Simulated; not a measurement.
Values are calculated unless marked as measured or tabulated.
Species: Cn14+. Configuration: [Hg] 5f14 6p4 (not the ground configuration). Level of theory: scalar-relativistic Kohn-Sham, PBE, spin-polarised, spherical densities, finite nucleus; open shells are filled with parallel spins first (spin-orbit coupling, left out, can overturn this in heavy ions); Fermi nuclear charge, rms radius 6.07 fm (estimated from 0.836 A^(1/3) + 0.57 fm) (a radial shooting solver on a logarithmic mesh with Libxc functionals).

X-ray form factor f0, the Fourier transform of the density (f0(0) = 98):

sin(theta)/lambda (1/angstrom),f0 (electrons)
0.05,97.574
0.1,96.319
0.15,94.307
0.2,91.647
0.25,88.472
0.3,84.931
0.4,77.318
0.5,69.781
0.6,62.931
0.8,52.039
1,44.386
1.25,37.668
1.5,32.654
2,24.835

Timing: the run behind this needed 0.32 s of wall time on one thread (processor not recorded).
